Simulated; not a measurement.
## Cost against result

Saddle point of CH$_{9}$NOSi, singlet (CH₇NOSi ([CH3][O][SiH2][NH2]) + H₂ → SiNH₅ ([NH2][SiH3]) + CH₄O ([CH3][OH]); bonds formed: Si1–H8, O2–H7; bonds broken: Si1–O2, H7–H8), PBE0-D4/def2-TZVP structure:

```
atom    x (Å)    y (Å)    z (Å)
 Si1  -1.0733   0.5135   0.1735
  O2   0.5296  -0.1583   0.9222
  C3   1.6633  -0.4590   0.1248
  H4  -1.9055   0.2881   1.3770
  H5  -1.6614   1.5971  -0.6701
  N6  -1.1074  -0.7169  -1.0323
  H7   0.4407   0.9837   1.1394
  H8  -0.1551   1.8452   0.9050
  H9   2.0005   0.4246  -0.4300
 H10   1.4115  -1.2371  -0.5958
 H11   2.4667  -0.8027   0.7778
 H12  -1.6966  -0.5898  -1.8372
 H13  -0.9130  -1.6884  -0.8540
```

Barriers are electronic and count from the start structure reached by relaxing down the imaginary mode.

Program: an electronic-structure code. Basis: as named in each row. Cores are frozen in the correlated methods. B3LYP uses VWN-RPA correlation. Extrapolation: Hartree–Fock as exp(−7.88 √X), correlation as X^−2.97.

Times are rough, for one single point on 4 threads of a shared host (Intel Xeon).

The estimate by CCSD(T) at an estimated basis limit (MP2 extrapolated from triple and quadruple zeta, plus CCSD(T) − MP2 in triple zeta) is 54.90 kcal/mol.

```
      method       basis  time (s)  barrier (kcal/mol)  method less estimate
          HF      STO-3G   under 1               83.42                 28.52
      PBE-D4      STO-3G         1               43.43                -11.47
       SPW92    def2-SVP         1               33.26                -21.64
    B3LYP-D4       6-31G         2               51.77                 -3.13
      PBE-D4    def2-SVP         2               41.61                -13.29
     PBE0-D4    def2-SVP         2               45.68                 -9.22
       SPW92  def2-TZVPP         6               36.99                -17.91
      PBE-D4  def2-TZVPP         6               45.65                 -9.25
     BLYP-D4  def2-TZVPP         6               51.55                 -3.35
     wB97M-V    def2-SVP         8               48.16                 -6.74
    B3LYP-D4  def2-TZVPP         8               53.97                 -0.93
     PBE0-D4  def2-TZVPP         8               49.38                 -5.53
    BHLYP-D4  def2-TZVPP         8               58.50                  3.59
   r2SCAN-D4  def2-TZVPP         9               49.52                 -5.38
  r2SCAN0-D4  def2-TZVPP        10               51.96                 -2.94
CAM-B3LYP-D4  def2-TZVPP        10               54.49                 -0.41
     CCSD(T)    def2-SVP        12               53.29                 -1.61
      B97M-V  def2-TZVPP        16               51.50                 -3.40
     wB97X-V  def2-TZVPP        16               53.85                 -1.06
  RPA on PBE  def2-TZVPP        16               54.40                 -0.50
     wB97M-V  def2-TZVPP        17               53.05                 -1.85
      B2PLYP  def2-TZVPP        17               55.42                  0.52
    PBE-QIDH  def2-TZVPP        18               52.88                 -2.02
         MP2  def2-QZVPP        67               54.58                 -0.32
     CCSD(T)  def2-TZVPP       200               54.76                 -0.14
```

All methods are single points on the PBE0-D4 structures.

No T1 diagnostic of these runs exceeds 0.012.

Labels in which every atom is bracketed show which atoms are joined, not bond orders.
